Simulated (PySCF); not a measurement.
**Cf+: excitation energy**

Cf+ [Rn] 5f10 7s1 (high-spin determinant) → Cf+ [Rn] 5f11 (high-spin determinant), as a difference of total energies. Calculation: PySCF 2.14, in cc-pVDZ-X2C (9s8p6d4f1g, 100 functions); the spin-free X2C one-electron Hamiltonian (Gaussian nucleus). Correlated levels: valence: [Xe] 4f14 5d10 frozen. The calculations carry no spin-orbit coupling.

```json
{"method": "UHF", "excitation energy (cm⁻¹)": "41895"}
{"method": "MP2 (valence)", "excitation energy (cm⁻¹)": "18488"}
{"method": "SCS-MP2 (valence)", "excitation energy (cm⁻¹)": "19206"}
{"method": "CCSD (valence)", "excitation energy (cm⁻¹)": "26705"}
{"method": "CCSD(T) (valence)", "excitation energy (cm⁻¹)": "24607"}
```

A first-order spin-orbit estimate (lowest level to lowest level, LS coupling) adds 0.089 eV.

One determinant can mix LS terms or lose the atom's symmetry, so its energy needn't be that of a pure term.
